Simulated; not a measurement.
Task: The mean radii <r> (bohr) of the occupied orbitals of an atom or ion are listed with their occupations. All-electron calculation, Dirac Kohn-Sham, PBE, spin-unpolarised, spherical densities, finite nucleus; Fermi nuclear charge, rms radius of each element as measured or else 0.836 A^(1/3) + 0.57 fm. Program: a radial shooting solver on a logarithmic mesh with Libxc functionals.

| orbital | occ. | <r> |
|---|---|---|
| 1s1/2 | 2 | 0.01143 |
| 2s1/2 | 2 | 0.04704 |
| 2p1/2 | 2 | 0.03733 |
| 2p3/2 | 4 | 0.04918 |
| 3s1/2 | 2 | 0.1234 |
| 3p1/2 | 2 | 0.1149 |
| 3p3/2 | 4 | 0.1361 |
| 3d3/2 | 4 | 0.1165 |
| 3d5/2 | 6 | 0.1225 |
| 4s1/2 | 2 | 0.2655 |
| 4p1/2 | 2 | 0.2619 |
| 4p3/2 | 4 | 0.3017 |
| 4d3/2 | 4 | 0.2945 |
| 4d5/2 | 6 | 0.3057 |
| 4f5/2 | 6 | 0.2870 |
| 4f7/2 | 8 | 0.2923 |
| 5s1/2 | 2 | 0.5347 |
| 5p1/2 | 2 | 0.5482 |
| 5p3/2 | 4 | 0.6286 |
| 5d3/2 | 4 | 0.6766 |
| 5d5/2 | 6 | 0.7019 |
| 6s1/2 | 2 | 1.090 |
| 6p1/2 | 1 | 1.161 |
| 5f5/2 | 6 | 0.8512 |
| 5f7/2 | 4 | 0.8669 |
| 6p3/2 | 2 | 1.322 |

Name the element and its charge.

Result: Z = 103, lawrencium, charge +10: Lr10+ in [Hg] 5f(5/2: 6, 7/2: 4) 6p(1/2: 1, 3/2: 2). The 1s radius gives Z: for a bare nucleus <r> = (2 gamma + 1)/(2Z) with gamma = sqrt(1 - (Z/c)^2), 0.01126 bohr for Z = 103, and screening makes it slightly larger (0.01143 here). The occupations add up to 93, and the charge is Z minus that.

The run behind this took 0.18 s (wall time) on one thread (processor not recorded).
